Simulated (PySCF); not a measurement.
Cr2O6 started as a ring with one electron removed (charge 1, multiplicity 2), PySCF with B3LYP-D3(BJ)/def2-SVP // r2SCAN-D4/def2-SVP. Convergence was not reached.

```python
import json, numpy as np
from pyscf import gto, dft
from fastk import lowrank_exchange
atoms = """
Cr     1.293449     0.001373    -0.000129
Cr    -1.293449    -0.001398     0.000130
O     -0.001281     1.196374     0.002126
O      0.001281    -1.196399    -0.002125
O      2.203098     0.000098     1.264429
O      2.202838     0.004596    -1.264871
O     -2.202839    -0.004621     1.264872
O     -2.203096    -0.000123    -1.264430
"""
def scf(charge, spin, dm0=None):
    mol = gto.M(atom=atoms, basis='def2-svp', ecp={}, charge=charge, spin=spin, verbose=4, max_memory=5040)
    mf = dft.KS(mol, xc='b3lyp').density_fit(auxbasis="def2-universal-jkfit")
    mf.disp = 'd3bj'
    mf.grids.level = 3
    mf.conv_tol = 1e-8
    mf.max_cycle = 120
    mf.level_shift = 0.25
    mf.kernel(dm0)
    if not mf.converged:
        mf = mf.newton().run(mf.mo_coeff, mf.mo_occ).undo_soscf()
    return mf
mf = scf(1, 1)
lowrank_exchange(mf)  # same exchange matrices as the stock routine, built faster for response steps
mo, _, stable, _ = mf.stability(return_status=True)
if not stable:
    mf.kernel(mf.make_rdm1(mo, mf.mo_occ))
e, occ = np.ravel(mf.mo_energy), np.ravel(mf.mo_occ)
ev = 27.211386245988
occupied, empty = np.sort(e[occ > 0]) * ev, np.sort(e[occ == 0]) * ev
print("highest occupied levels (eV):", np.round(occupied[-6:], 3))
print("lowest empty levels (eV):", np.round(empty[:6], 3))
res = dict(converged=bool(mf.converged), energy=mf.e_tot, dispersion=float(mf.get_dispersion()) if mf.do_disp() else 0.0, nlc=bool(mf.do_nlc()), nao=mf.mol.nao, cycles=mf.cycles,
           occupied=occupied[-8:].tolist(), empty=empty[:8].tolist(), dipole=mf.dip_moment().tolist(), s2=float(mf.spin_square()[0]),
           mulliken=mf.mulliken_pop(verbose=3)[1].tolist(), meta_lowdin=mf.mulliken_meta(verbose=3)[1].tolist())
res["spin_pop"] = mf.mulliken_spin_pop(verbose=3)[1].tolist()
dm = mf.make_rdm1()
res["vertical"] = []
for charge, spin in [(0, 0)]:
    ion = scf(charge, spin, np.array([dm / 2, dm / 2]) if dm.ndim == 2 else dm.sum(0))
    res["vertical"].append(dict(charge=charge, spin=spin, energy=ion.e_tot, converged=bool(ion.converged), s2=float(ion.spin_square()[0]), homo=float(np.ravel(ion.mo_energy)[np.ravel(ion.mo_occ) > 0].max() * ev)))
json.dump(res, open("result.json", "w"))
```

The last lines of the output:

```
  HOMO = -0.229574032197307  LUMO = 0.0118548866525541  gap/eV = 6.56962
cycle= 2 E= -2539.6446982458  delta_E= 0.0829  |g|= 0.952  |ddm|= 0.835
  HOMO = -0.31905549734195  LUMO = 0.0385197600290526  gap/eV = 9.73012
cycle= 3 E= -2539.75928445925  delta_E= -0.115  |g|= 0.316  |ddm|= 0.406
  HOMO = -0.352825446612373  LUMO = 0.0317807297852721  gap/eV = 10.46567
cycle= 4 E= -2539.78013305411  delta_E= -0.0208  |g|= 0.0976  |ddm|= 0.207
  HOMO = -0.357581982535412  LUMO = 0.0292027599312132  gap/eV = 10.52495
cycle= 5 E= -2539.78243734292  delta_E= -0.0023  |g|= 0.0595  |ddm|= 0.0898
  HOMO = -0.358644689324933  LUMO = 0.0266632938994271  gap/eV = 10.48476
cycle= 6 E= -2539.78312606666  delta_E= -0.000689  |g|= 0.0226  |ddm|= 0.0396
  HOMO = -0.359737210750879  LUMO = 0.0272167070470335  gap/eV = 10.52955
cycle= 7 E= -2539.78323246695  delta_E= -0.000106  |g|= 0.00682  |ddm|= 0.0181
  HOMO = -0.360023781883513  LUMO = 0.0270147339921034  gap/eV = 10.53185
cycle= 8 E= -2539.78324165793  delta_E= -9.19e-06  |g|= 0.00302  |ddm|= 0.00592
  HOMO = -0.359968859824716  LUMO = 0.0270466296793019  gap/eV = 10.53123
cycle= 9 E= -2539.78324416856  delta_E= -2.51e-06  |g|= 0.000936  |ddm|= 0.00258
  HOMO = -0.359960962654022  LUMO = 0.0270716563456137  gap/eV = 10.53169
cycle= 10 E= -2539.78324475522  delta_E= -5.87e-07  |g|= 0.000339  |ddm|= 0.00154
  HOMO = -0.359969576376773  LUMO = 0.0270672042870088  gap/eV = 10.53181
cycle= 11 E= -2539.78324492421  delta_E= -1.69e-07  |g|= 0.000333  |ddm|= 0.000915
  HOMO = -0.359967757786213  LUMO = 0.0270831171936168  gap/eV = 10.53219
cycle= 12 E= -2539.78324499149  delta_E= -6.73e-08  |g|= 0.000221  |ddm|= 0.00052
  HOMO = -0.35996903203534  LUMO = 0.0270798037107514  gap/eV = 10.53214
cycle= 13 E= -2539.78324501993  delta_E= -2.84e-08  |g|= 0.000168  |ddm|= 0.000372
  HOMO = -0.359971131043083  LUMO = 0.0270639020426202  gap/eV = 10.53176
cycle= 14 E= -2539.78324502517  delta_E= -5.24e-09  |g|= 0.00023  |ddm|= 0.00025
  HOMO = -0.359974024151815  LUMO = 0.0270737850789908  gap/eV = 10.53211
cycle= 15 E= -2539.78324503605  delta_E= -1.09e-08  |g|= 8.45e-05  |ddm|= 0.000164
  HOMO = -0.359970613297736  LUMO = 0.0270769255231782  gap/eV = 10.53210
cycle= 16 E= -2539.78324503883  delta_E= -2.78e-09  |g|= 3.21e-05  |ddm|= 9.73e-05
  HOMO = -0.359972043052398  LUMO = -0.222920806542457  gap/eV = 3.72935
Extra cycle  E= -2539.78324503518  delta_E= 3.65e-09  |g|= 0.000175  |ddm|= 0.000148
converged SCF energy = -2539.78324503518
```
